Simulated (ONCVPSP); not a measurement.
# Pseudopotential generation for terbium: ONCV, PBE, scalar-relativistic.

| Property | Result |
| --- | --- |
| Element | Tb |
| Generator | ONCVPSP 4.0.1 |
| Type | optimised norm-conserving Vanderbilt (ONCV) |
| Functional | PBE |
| Relativity | scalar-relativistic |
| Frozen core | [Kr] 4d10 |
| Valence charge | 19 |
| Reference configuration | 4f9 5s2 5p6 6s2 |
| Partial waves | 5s+6s: rc 2.20 bohr, ncon 4, nbas 7, qcut 6.8 1/bohr, 2 projectors; 5p: rc 2.30 bohr, ncon 5, nbas 9, qcut 4.7 1/bohr, 2 projectors, debl 0.6 Ha; d scattering state at 0.25 Ha: rc 1.75 bohr, ncon 4, nbas 8, qcut 5.5 1/bohr, 2 projectors, debl 2.3 Ha; 4f: rc 1.40 bohr, ncon 4, nbas 9, qcut 13.3 1/bohr, 2 projectors, debl 2.9 Ha |
| Local potential | polynomial inside 1.15 bohr (lpopt 5, dvloc0 4 Ha) |
| Core correction | Teter function, fcfact 3.75, rcfact 1.35 |

All-electron outer shells of the reference configuration (PBE, scalar-relativistic, ld1.x):

```json
{"shell": "5s", "level (eV)": "-47.48", "outermost node (bohr)": "0.64", "outermost maximum (bohr)": "1.18"}
{"shell": "5p", "level (eV)": "-24.83", "outermost node (bohr)": "0.69", "outermost maximum (bohr)": "1.35"}
{"shell": "6s", "level (eV)": "-3.70", "outermost node (bohr)": "1.60", "outermost maximum (bohr)": "3.54"}
{"shell": "4f", "level (eV)": "-3.03", "outermost node (bohr)": "–", "outermost maximum (bohr)": "0.56"}
```

Question: Does the generator finish with these settings?

Answer: No. ONCVPSP 4.0.1 stopped with "sratom123: lschfb convergence ERROR n,l,iter= 4 3 4": the all-electron bound-state solver failed for one shell.

Cost: the ONCVPSP run behind this lasted 0.07 s of wall time on one thread (processor not recorded).
